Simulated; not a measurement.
Values are calculated unless marked as measured or tabulated.
Initial-state core-level shifts of the actinium ion Ac+ when its valence configuration changes from [Rn] 7s2. Level of theory: Dirac Kohn-Sham, BLYP, spin-unpolarised, spherical densities, point nucleus; open shells fill j = l - 1/2 first (a radial shooting solver on a logarithmic mesh with Libxc functionals). Shifts are changes of the shell-averaged eigenvalues in eV (positive: less bound).

valence              1s      4d      4f      5d
7s1.5 7p0.5      -0.477  -0.480  -0.480  -0.472
6d0.5 7s1 7p0.5  +0.236  +0.258  +0.258  +0.258
5f2              +5.991  +6.693  +6.728  +6.400
5f1 7s1          +4.231  +4.675  +4.698  +4.443
6d1 7s1          +1.384  +1.432  +1.431  +1.420
7s1 7p1          -0.944  -0.951  -0.951  -0.935
6d2              +2.613  +2.708  +2.706  +2.694
5f1 6d1          +5.034  +5.494  +5.515  +5.287

Run times: 9 timed runs behind this needed 0.18 to 0.29 s of wall time each (median 0.2 s), on one thread of Arm Neoverse V2. The hosts were shared, so the times are rough.
